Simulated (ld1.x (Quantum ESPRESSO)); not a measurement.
## nickel (Ni) TM: all-electron and pseudo phase curves

- Element: Ni
- Generator: ld1.x (Quantum ESPRESSO) 7.5
- Type: norm-conserving Troullier–Martins (Kleinman–Bylander form)
- Functional: LDA (PZ)
- Relativity: scalar-relativistic
- Frozen core: [Ne]
- Valence charge: 18
- Reference configuration: 3s2 3p6 3d8 4s0 4p0 (charge +2)
- Partial waves: 3p (bound): rc 0.80 bohr; 3d (bound): rc 0.80 bohr; 3s (bound): rc 0.90 bohr
- Local potential: the s channel
- Core correction: a·sin(br)/r model core, default radius (core density twice the valence density)

The phase is arctan(r·u′/u) with u = r·R(r), unwrapped; energies in Ry, scanned from -12 to 5 Ry. A pole is an energy at which the radial function vanishes at the test radius. The pseudo phase is shifted by a multiple of π to meet the all-electron one at the reference energy, and phase errors are pseudo minus all-electron; the curves can meet again beyond the range given. Levels narrower than the energy grid can be missing from the lists of poles.

| channel | radius (bohr) | reference energy (Ry) | poles, all-electron | poles, pseudo | unbroken range about the reference energy with phases within 0.05 rad | phase error 1 Ry above the reference energy (rad) |
| --- | --- | --- | --- | --- | --- | --- |
| s | 1.00 | -9.57 | -4.35 | -4.51 | below 4.8 | -0.001 |
| p | 1.00 | -6.69 | -1.27 | -1.39 | the whole range | -0.000 |
| d | 1.00 | -2.11 | 2.76 | 2.73 | the whole range | -0.000 |

Phases in the d channel:

```
E (Ry)  all-electron  pseudo
-12.00         1.234   1.233
-11.52         1.223   1.222
-11.04         1.212   1.211
-10.56         1.199   1.198
-10.08         1.185   1.184
 -9.60         1.170   1.169
 -9.12         1.152   1.151
 -8.64         1.132   1.131
 -8.16         1.109   1.107
 -7.68         1.082   1.080
 -7.20         1.049   1.048
 -6.72         1.011   1.009
 -6.24         0.964   0.962
 -5.76         0.904   0.902
 -5.28         0.828   0.827
 -4.80         0.728   0.727
 -4.32         0.594   0.592
 -3.84         0.410   0.408
 -3.36         0.164   0.163
 -2.88        -0.139  -0.140
 -2.40        -0.457  -0.457
 -1.92        -0.735  -0.734
 -1.44        -0.949  -0.949
 -0.96        -1.107  -1.107
 -0.48        -1.223  -1.224
  0.00        -1.311  -1.312
  0.48        -1.380  -1.380
  0.96        -1.434  -1.435
  1.44        -1.479  -1.480
  1.92        -1.517  -1.518
  2.40        -1.549  -1.551
  2.88        -1.578  -1.579
  3.36        -1.603  -1.605
  3.84        -1.626  -1.628
  4.32        -1.647  -1.649
  4.80        -1.667  -1.669
```

Run time: the calculation behind this needed 1.5 s of wall time on one thread (processor not recorded).
